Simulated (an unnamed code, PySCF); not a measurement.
Caution: the highest occupied level lies above zero, so the state may not be bound. This singlet lies 0.29 eV below the relaxed triplet at the level frozen-core CCSD(T)/aug-cc-pVDZ // B3LYP-D3(BJ)/def2-TZVPD (unnamed code); other levels give the other order.

B3LYP has the VWN-RPA correlation part, as in Gaussian. 

**C2H3BF, SMILES `C=C[B-]F` (singlet; the order of the spin states depends on the level; C–C–B–F torsion 125°) (charge -1, multiplicity 1)**

Level of theory: B3LYP-D3(BJ)/def2-TZVPD (PySCF 2.14.0).

The HOMO comes out as 1.06 eV, the total energy comes out as -202.7793 Ha and the cost is very roughly 30 core-seconds.

```xyz
7

C     -1.0336    -0.3947    -0.0460
C      0.0958     0.3293    -0.1230
B      1.3001     0.3498     0.8863
F      2.4909     0.0829     0.2388
H     -1.1939    -1.0861     0.7773
H     -1.8347    -0.3235    -0.7763
H      0.1754     1.0424    -0.9571
```
Charge -1, spin multiplicity 1.
